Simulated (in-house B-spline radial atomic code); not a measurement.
Configurations of Lr⁺, with energies counted from [Rn] 5f14 7s2. Method: Dirac-Hartree-Fock, average of configuration, Fermi nucleus of rms radius 5.94651 fm. Calculated with an all-electron radial atomic-structure program (B-spline basis). Energies include first-order Breit, QED and recoil terms.

Occupations are held fixed; configurations that lie above the ionisation limit could autoionise.

| configuration | E - E(ref) (eV) | highest orbital | its <r> (bohr) |
| --- | --- | --- | --- |
| [Rn] 5f14 7s1 7p1 | 4.2426 | 7p3/2 | 4.713 |
| [Rn] 5f13 6d1 7s2 | 11.469 | 6d5/2 | 2.477 |
| [Rn] 5f14 7s1 8f1 | 11.558 | 8f7/2 | 23.68 |
| [Rn] 5f14 7s1 11g1 | 12.636 | 11g7/2 | 85.68 |
| [Rn] 5f13 7s2 8p1 | 19.92 | 8p3/2 | 9.261 |
| [Rn] 5f13 7s2 8d1 | 21.618 | 8d5/2 | 13.59 |
| [Rn] 5f13 5g1 7s2 | 22.202 | 5g7/2 | 13.72 |
| [Rn] 5f13 7s2 9g1 | 23.708 | 9g7/2 | 55.66 |
| [Xe] 4f14 5d10 5f14 6s2 6p5 6g1 7s2 | 44.021 | 6g7/2 | 21.95 |
| [Xe] 4f14 5d10 5f14 6s2 6p5 7s2 9f1 | 44.403 | 9f7/2 | 33 |
| [Xe] 4f14 5d10 5f14 6s2 6p5 7s2 7g1 | 44.423 | 7g7/2 | 31.68 |
| [Xe] 4f14 5d10 5f14 6s2 6p5 7s2 11d1 | 44.562 | 11d5/2 | 40.76 |

Question: Order these further configurations by energy, lowest first.
A. [Rn] 5f14 7s1 9d1
B. [Xe] 4f14 5d9 5f14 6s2 6p6 7s2 9f1
C. [Rn] 5f13 7s2 7d1
D. [Xe] 4f14 5d10 5f14 6s2 6p5 7s2 10s1
E. [Rn] 5f13 7s2 11p1

Answer: A (11.31 eV), C (19.684 eV), E (23.11 eV), D (43.404 eV), B (181.74 eV).

Question: How far above the reference does [Rn] 5f14 7s1 7g1 lie?

Answer: 11.975 eV; its least bound orbital is 7g7/2 with <r> = 31.71 bohr.

Question: How far above the reference does [Rn] 5f14 7s1 9p1 lie?

Answer: 10.512 eV; its least bound orbital is 9p3/2 with <r> = 15.94 bohr.

Question: How far above the reference does [Xe] 4f14 5d10 5f14 6s2 6p5 7s2 11g1 lie?

Answer: 45.085 eV; its least bound orbital is 11g7/2 with <r> = 85.64 bohr.

Timing: 26 timed runs behind this took 2.4 to 17 s of wall time each (median 6.7 s), on one thread (processor not recorded).
